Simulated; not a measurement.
The numbers below are computed, except where a source is named.
Lv, 116 electrons, occupied as [Rn] 5f14 6d10 7s2 7p4 (a chosen configuration; the ground configuration is not known).

Level of theory: scalar-relativistic Kohn-Sham, SCAN, spin-polarised, spherical densities, finite nucleus; open shells are filled with parallel spins first (spin-orbit coupling, left out, can overturn this in heavy ions); meta-GGA in the generalised Kohn-Sham scheme; Fermi nuclear charge, rms radius 6.12 fm (estimated from 0.836 A^(1/3) + 0.57 fm) (a radial shooting solver on a logarithmic mesh with Libxc functionals).

Energy parts (Ry):
| part | energy |
|---|---|
| total | -103306.0500 |
| kinetic | 141468.8961 |
| electron-nucleus | -279530.5803 |
| Hartree | 36218.4482 |
| exchange-correlation | -1462.8140 |

Orbitals (lengths in bohr, moments of r in powers of bohr; <r^-3> diverges for s and p1/2; r(90%) holds 90 % of the orbital's charge):
orbital,occ.,eigenvalue (Ry),<r^-3>,<r^4>,r(90%)
1s up,1,-15596.08,-,4.918e-08,0.0176
1s down,1,-15596.08,-,4.918e-08,0.0176
2s up,1,-3238.024,-,5.816e-06,0.0611
2s down,1,-3238.023,-,5.816e-06,0.0611
2p up,3,-2364.777,138500,7.700e-06,0.0654
2p down,3,-2364.776,138500,7.700e-06,0.0654
3s up,1,-877.5744,-,0.0002092,0.149
3s down,1,-877.5729,-,0.0002092,0.149
3p up,3,-645.4359,37070,0.0003325,0.168
3p down,3,-645.4345,37070,0.0003325,0.168
3d up,5,-514.8228,3060,0.0002732,0.160
3d down,5,-514.8215,3060,0.0002732,0.160
4s up,1,-256.6170,-,0.003885,0.307
4s down,1,-256.6156,-,0.003885,0.307
4p up,3,-181.5920,10940,0.006642,0.352
4p down,3,-181.5910,10940,0.006642,0.352
4d up,5,-131.7809,857.2,0.008139,0.372
4d down,5,-131.7796,857.2,0.008139,0.372
4f up,7,-87.05235,200.7,0.007245,0.363
4f down,7,-87.05076,200.7,0.007245,0.363
5s down,1,-69.52044,-,0.05491,0.593
5s up,1,-69.52015,-,0.05489,0.593
5p down,3,-44.43573,3193,0.1030,0.695
5p up,3,-44.43173,3194,0.1030,0.695
5d down,5,-25.97621,225.7,0.1720,0.792
5d up,5,-25.97281,225.7,0.1719,0.792
6s down,1,-13.97489,-,0.8767,1.19
6s up,1,-13.95962,-,0.8705,1.18
5f up,7,-9.28825,40.74,0.3590,0.954
5f down,7,-9.28636,40.74,0.3597,0.954
6p down,3,-6.96689,685.7,2.177,1.49
6p up,3,-6.93821,688.2,2.173,1.49
6d down,5,-1.95607,33.14,7.928,2.05
6d up,5,-1.95198,32.66,8.298,2.07
7s up,1,-1.60332,-,30.98,2.91
7s down,1,-1.55828,-,28.52,2.84
7p up,3,-0.44585,64.26,164.1,4.41
7p down,1,-0.34678,66.50,182.8,4.51

The highest occupied level is 7p down at -4.718 eV. The electron density at the nucleus is 5.914e+07 e/bohr^3 (large components only). Spin moment in Bohr magnetons: 2. The density falls to 0.001 e/bohr^3 at r = 4.86 bohr.

Run on one thread of a shared host, so times are rough (Arm Neoverse N1): 0.72 s of CPU time, 0.72 s wall, 21 iterations on 2440 mesh points.
